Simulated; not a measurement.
A set of 12 reactions (ligand exchange), with CCSD(T)/CBS values in kJ/mol:

| reaction | ΔE |
| --- | --- |
| `C[O][W]([OH])([OH])([O]C)([O]C)[O]C` + HCl → `C[O][W]([OH])([Cl])([O]C)([O]C)[O]C` + H₂O | -57.2 |
| `BNBNC` + `[SiH3]N[SiH2]Cl` → `BN([SiH3])[SiH2]Cl` + `CNBN` | 0.4 |
| `Cl[SiH2]B1CN1` + `S[SiH](Cl)Cl` → `Cl[SiH2]S[SiH](Cl)Cl` + `B1CN1` | -68.8 |
| `O[SiH2][GeH2][F]` + `[OH][GeH3]` → `O[SiH2][O][GeH3]` + `[F][GeH3]` | -122.5 |
| `F[Si](F)(Cl)[S][GeH2][Cl]` + `S[SiH2]Cl` → `Cl[SiH2][S][GeH2][Cl]` + `F[Si](F)(S)Cl` | -3.5 |
| `[CH3][Al]([SiH3])[BH]O` + `[OH][GeH]([OH])[OH]` → `[OH][GeH]([OH])[O][SiH3]` + `[CH3][AlH][BH]O` | -89.0 |
| `COC(=N)[SiH2]F` + `CBO` → `CBO[SiH2]F` + `COC=N` | -111.9 |
| `[SiH3][As]1C[SiH2]1` + `[SiH3]P` → `[SiH3]P[SiH3]` + `C1[SiH2][AsH]1` | 12.8 |
| `[F][Ti]([F])([F])[SH]` + HCl → `[F][Ti]([F])([SH])[Cl]` + H–F | 9.2 |
| `OC[SiH2]Br` + `O=CO` → `O=CO[SiH2]CO` + HBr | 14.7 |
| `[NH]=[Mo](=[NH])([NH2])[NH2]` + HCl → `[NH]=[Mo](=[NH])([NH2])[Cl]` + NH₃ | -88.3 |
| `C=[C]([AlH2])[SiH2]S` + `N[SiH2]CF` → `FC[SiH2][NH][AlH2]` + `C=C[SiH2]S` | -102.3 |

Calculated with an electronic-structure code (gas phase, PBE0-D4/def2-TZVP geometries, no zero-point term in ΔE). CBS: MP2 limit from def2 TZ/QZ plus the TZ coupled-cluster correction, frozen cores. This one scheme is used for every species. DFT in def2-TZVPP. B3LYP here is the variant with VWN-RPA as its local correlation; programs differ in this. Elements past krypton have def2 core potentials. For As, Br, Ge, Mo, Ti, W outer-core shells are correlated without core-valence functions, which leaves a few kJ/mol of doubt a bond. Scalar relativity is left out up to krypton. Each species was taken in one conformer, which may not be the lowest. Close contacts that the SMILES don't draw, and that count in the energies: S···Al 2.57 Å in `C=[C]([AlH2])[SiH2]S`; Al···F 2.01 Å in `FC[SiH2][NH][AlH2]`.

(1) Give the mean, mean absolute and largest difference (level minus CCSD(T)/CBS, kJ/mol) for: r2SCAN-D4, PBE0-D4, B3LYP-D4, B2PLYP, PBE, r2SCAN, PBE0, B3LYP, CCSD(T)/def2-TZVPP, HF/def2-QZVPP, SCS-MP2/def2-QZVPP, HF/CBS(def2), MP2/CBS(def2), CCSD/CBS(def2). (An estimate is asked.)

The largest T1 diagnostic in the set is 0.025, for `[F][Ti]([F])([SH])[Cl]` (customary mark 0.02).

CCSD(T)/CBS is a level of theory with its own doubt, and the functionals carry their triple-zeta basis error, so these figures describe this set and don't rank the functionals.

Answers

(1) The calculation gave: 
```csv
level,mean,mean absolute,largest
r2SCAN-D4,4.4,5.0,11.9
PBE0-D4,7.2,7.6,19.5
B3LYP-D4,2.6,3.5,10.5
B2PLYP,0.7,3.1,8.3
PBE,12.6,13.3,30.4
r2SCAN,4.7,5.4,12.7
PBE0,8.3,8.8,20.4
B3LYP,4.6,5.2,16.1
CCSD(T)/def2-TZVPP,1.5,3.1,9.0
HF/def2-QZVPP,-6.6,13.8,-33.6
SCS-MP2/def2-QZVPP,-4.5,5.0,-14.9
HF/CBS(def2),-6.8,14.0,-34.0
MP2/CBS(def2),-5.2,6.8,-15.8
CCSD/CBS(def2),-0.2,2.5,6.2
```

Wall-clock times of runs on species here (2 to 25 atoms): PBE0-D4/def2-TZVPP single point (46 runs), 0.15 to 17 s each on 2 to 11 threads, plus one NVIDIA H100 GPU for 5 of the runs; r2SCAN-D4/def2-TZVPP single point (46 runs), 0.45 to 16 s each on 2 to 11 threads, plus one NVIDIA H100 GPU for 5 of the runs; CCSD(T)/def2-QZVPP single point (9 runs), 0.75 s to 8.6 min each on 2 to 4 threads, plus one NVIDIA H100 GPU for one of the runs; MP2/def2-QZVPP single point (37 runs), 5.5 to 54 s each on 2 to 11 threads, plus one NVIDIA H100 GPU for 6 of the runs; CCSD(T)/def2-TZVPP single point (46 runs), 0.25 s to 6.5 min each on 2 to 11 threads, plus one NVIDIA H100 GPU for 6 of the runs; PBE0-D4/def2-TZVP vibrational analysis (35 runs), 0.8 s to 4.4 min each on 2 to 4 threads. They ran on various AMD EPYC, Arm Neoverse and Intel Xeon processors (where recorded). Some hosts and some GPUs were shared, and the program was a development build.
